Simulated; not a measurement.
Gas-phase reaction in SMILES: C[Si](I)(I)I [triiodo(methyl)silane] -> C[Si](I)I + I atom (the I-Si bond at the site shown breaks; other sites are not compared here)
Geometries: B3LYP-D3(BJ)/def2-TZVP minima from the program. Frequencies are from the program.

Wanted: bond dissociation energy (enthalpy at 298 K, with B3LYP-D3(BJ) rigid-rotor harmonic-oscillator terms), in kcal/mol. Cores are frozen in the correlated levels unless marked. UHF or UKS for open shells. Spin-orbit coupling is left out. The frozen core is the preceding noble-gas configuration, with the filled d and f shells of earlier blocks. Past Kr the def2 sets carry scalar-relativistic core potentials. Basis-set limits of correlation are two-point, X^-3; Hartree-Fock from the larger set. [CCSD(T)-MP2]/basis is that difference in the basis named.

| level | program | bond dissociation energy (kcal/mol) |
|---|---|---|
| PBE-D4/def2-TZVPD | unnamed code + dftd4 | 76.1 |
| PBE0-D3(BJ)/def2-TZVP | unnamed code + dftd3 | 76.2 |
| PBE0-D4/def2-TZVP | unnamed code + dftd4 | 76.2 |
| r2SCANh/def2-TZVPD | unnamed code | 73.0 |
| r2SCAN0/def2-TZVPD | unnamed code | 72.6 |
| wB97M-V/def2-TZVPD | unnamed code | 76.4 |
| RPA@PBE/def2-QZVPP | unnamed code | 67.5 |
| SCS-MP2/def2-QZVPP | unnamed code | 78.5 |
| RI-MP2/CBS(def2-TZVPP,def2-QZVPP)+[CCSD(T)-MP2]/def2-SVP | unnamed code | 79.2 |
| CCSD(T)/CBS(def2-TZVPP,def2-QZVPP) | unnamed code | 78.1 |
